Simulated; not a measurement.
Co, multiplicity 8 (another spin typed on purpose, not shown lowest).

Input for the program:
Input:
```yaml
crystal:
  periodic: [false, false, false]
  atoms:
    - {symbol: Co, position_ang: [0.00000000, 0.00000000, 0.00000000]}
basis:
  gaussian:
    orbitals: pcseg-1.json
hamiltonian:
  xc: {name: SVWN5}
magnetization: {spin_polarized: true, initial_magnetization: 7}
```
The basis file holds pcseg-1 in the JSON format of the Basis Set Exchange.

Task: What <S^2> does SVWN5/pcseg-1 give?

Result: 15.750

Task: Give the number of basis functions at the level SVWN5/pcseg-1.

Result: 31
